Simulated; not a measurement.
The numbers below are computed, except where a source is named.
Se, 34 electrons, occupied as [Ar] 3d10 4s2 4p3 4d1 (not the ground configuration). Level of theory: scalar-relativistic Kohn-Sham, PBE, spin-polarised, spherical densities, finite nucleus; open shells are filled with parallel spins first; Fermi nuclear charge, rms radius 4.14 fm (a radial shooting solver on a logarithmic mesh with Libxc functionals).

Normalised radial functions P(r) = r R(r), r in bohr:

```
   r/bohr * 4p down (the largest magnitude, 0.725, reaches the edge; | marks zero)
 0.002765                             *
 0.004398                             *
  0.00705                             *
  0.01121                             |*
  0.01798                             |*
  0.02859                             | *
  0.04584                             |   *
   0.0729                             |      *
   0.1169                             |      *
   0.1859                             | *
    0.298                     *       |
   0.4739                 *           |
   0.7598                             |*
    1.208                             |                    *
    1.937                             |                          *
    3.081                             |               *
     4.94                             |   *
    7.856                             *
     12.6                             *
    20.03                             *
```

4p down (empty): eigenvalue -9.031 eV, 2 radial nodes at r = 0.208, 0.735 bohr, <r> = 2.17 bohr, 90 % of the charge inside 3.33 bohr.

Cost: the run behind this took 0.24 s of wall time on one thread (processor not recorded).
